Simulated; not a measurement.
input.yaml

```yaml
crystal:
  periodic: [false, false, false]
  atoms:
    - { symbol: Hf, position_ang: [0.0, 0.0, 0.0] }
    - { symbol: Cl, position_ang: [0.0, 0.0, 2.77] }
    - { symbol: "N", position_ang: [2.084, 0.0, -0.7359] }
    - { symbol: H, position_ang: [2.5823, -0.918, -0.9166] }
    - { symbol: H, position_ang: [2.5853, 0.918, -0.9082] }
    - { symbol: "N", position_ang: [-1.0409, 1.8034, -0.7359] }
    - { symbol: H, position_ang: [-2.061, 1.7482, -1.0186] }
    - { symbol: H, position_ang: [-0.5204, 2.7241, -0.8065] }
    - { symbol: "N", position_ang: [-1.0409, -1.8034, -0.7359] }
    - { symbol: H, position_ang: [-1.5759, -2.4197, -0.0595] }
    - { symbol: H, position_ang: [-1.0055, -2.0526, -1.7656] }
    - { symbol: Cl, position_ang: [0.0, 0.0, 5.11] }
magnetization:
  spin_polarized: true
  initial_magnetization: 1
basis:
  gaussian: { orbitals: def2-SVP }
hamiltonian:
  xc: pbe
relax:
  f_tol: 0.15
  max_steps: 25
  restrain:
    - { distance: [1, 11], at: 3.24, k: 30.0 }
    - { distance: [0, 1], at: 2.52, k: 30.0 }
output:
  orbitals: {}
```

Run as:

```bash
$ dft run input.yaml --threads 4 --pin off --max-ram 5120MiB --backend cpu --events-out ev --progress --plain --runs-dir out
```

Hardware: 4 threads of Arm Neoverse V2, with other jobs on the host.

Problem. Roughly how long does this run take, and how much memory?

Solution. 100 s, with a peak of 0.41 GiB, for 25 ionic steps.
